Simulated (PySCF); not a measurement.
Members of one series of related molecules.

All values: PBE0/pcSseg-1 (PySCF) at GFN2-xTB geometries, gas phase, one conformer each.

Question: Rank by HOMO energy, lowest first.
A. `C#Cc1cccpc1C(C)=O`
B. `CC(=O)C1=PC=C(C=O)C=C1`
C. `CC(=O)c1ccccp1`
D. `C#CC1=CP=C(C(C)=O)C=C1`

Answer: B (-7.77 eV), C (-7.45 eV), D (-7.29 eV), A (-7.04 eV).

Question: Rank by the highest IAO charge on any atom, highest value first.
A. `CC(=O)c1pcccc1Cl`
B. `C#Cc1cccpc1C(C)=O`
C. `C#Cc1ccc(C(C)=O)pc1`

Answer: A (+0.478 e), C (+0.460 e), B (+0.384 e).

All values together:

```tsv
SMILES	change	formula	μ (D)	HOMO (eV)	LUMO (eV)	lowest IAO charge (e)	highest IAO charge (e)	lowest Hirshfeld charge (e)	highest Hirshfeld charge (e)
CC(=O)c1ccccp1	parent	C7H7OP	2.79	-7.45	-2.34	-0.481 (C)	+0.384 (C)	-0.227 (O)	+0.154 (C)
C#Cc1cccpc1C(C)=O	H replaced by ethynyl	C9H7OP	2.80	-7.04	-2.37	-0.481 (C)	+0.384 (P)	-0.213 (O)	+0.151 (C)
CC(=O)c1pcccc1Cl	H replaced by Cl	C7H6ClOP	3.28	-7.33	-2.53	-0.470 (C)	+0.478 (P)	-0.224 (O)	+0.152 (C)
C=Cc1ccc(C(C)=O)pc1	H replaced by vinyl	C9H9OP	3.20	-7.23	-2.43	-0.481 (C)	+0.382 (C)	-0.230 (O)	+0.153 (C)
C#Cc1ccc(C(C)=O)pc1	H replaced by ethynyl	C9H7OP	4.01	-7.29	-2.59	-0.477 (C)	+0.460 (P)	-0.229 (O)	+0.150 (C)
CC(=O)c1ccc(C=O)cp1	H replaced by CHO	C8H7O2P	0.49	-7.77	-3.05	-0.481 (C)	+0.390 (P)	-0.220 (O)	+0.157 (C)
```

Conformers: `[CH3:1][C:2](=[O:3])[c:4]1[cH:5][cH:6][cH:7][cH:8][p:9]1` with C1–C2–C4–C5 180°; `[CH:1]#[C:2][c:3]1[cH:4][cH:5][cH:6][p:7][c:8]1[C:9]([CH3:10])=[O:11]` with P7–C8–C9–C10 20°; `[CH3:1][C:2](=[O:3])[c:4]1[p:5][cH:6][cH:7][cH:8][c:9]1[Cl:10]` with C1–C2–C4–P5 -179°; `[CH2:1]=[CH:2][c:3]1[cH:4][cH:5][c:6]([C:7]([CH3:8])=[O:9])[p:10][cH:11]1` with C1–C2–C3–C4 -156°, C5–C6–C7–C8 -176°; `[CH:1]#[C:2][c:3]1[cH:4][cH:5][c:6]([C:7]([CH3:8])=[O:9])[p:10][cH:11]1` with C5–C6–C7–C8 -1°; `[CH3:1][C:2](=[O:3])[c:4]1[cH:5][cH:6][c:7]([CH:8]=[O:9])[cH:10][p:11]1` with C1–C2–C4–C5 180°, C6–C7–C8–O9 180°.

Give the shifts from the parent, `CC(=O)c1ccccp1`.

```json
{"SMILES": "C#Cc1cccpc1C(C)=O", "change in μ (D)": "+0.01", "change in HOMO (eV)": "+0.41", "change in LUMO (eV)": "-0.03"}
{"SMILES": "CC(=O)c1pcccc1Cl", "change in μ (D)": "+0.49", "change in HOMO (eV)": "+0.12", "change in LUMO (eV)": "-0.19"}
{"SMILES": "C=Cc1ccc(C(C)=O)pc1", "change in μ (D)": "+0.41", "change in HOMO (eV)": "+0.22", "change in LUMO (eV)": "-0.09"}
{"SMILES": "C#Cc1ccc(C(C)=O)pc1", "change in μ (D)": "+1.22", "change in HOMO (eV)": "+0.16", "change in LUMO (eV)": "-0.25"}
{"SMILES": "CC(=O)c1ccc(C=O)cp1", "change in μ (D)": "-2.30", "change in HOMO (eV)": "-0.32", "change in LUMO (eV)": "-0.71"}
```

Timing: 6 timed runs behind this (PBE0/pcSseg-1 NMR shielding; inputs of 16 to 20 atoms) took 46 s to 2.5 min of wall time each (median 1.9 min), on one thread of Arm Neoverse V2 or Intel Xeon Platinum 8259CL (where recorded). Some hosts were shared with other jobs, which can slow a run.
